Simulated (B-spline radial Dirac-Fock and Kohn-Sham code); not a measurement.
Model: independent-particle radiative and Coulomb Auger rates from relativistic LDA hole-state orbitals, with Dirac-Fock energies. Program: a radial finite-basis atomic code. Free neutral atoms.

Q: Order these holes by fluorescence yield, smallest first.
A. Pm L2 (2p1/2)
B. Te L2 (2p1/2)
C. Mc M4 (3d3/2)
D. Ru K (1s)
E. Ag M5 (3d5/2)

A: E (0.000218), B (0.0788), C (0.107), A (0.144), D (0.794).

Values without a named source are computed, but for edge energies of neutral atoms, which are taken from tables.
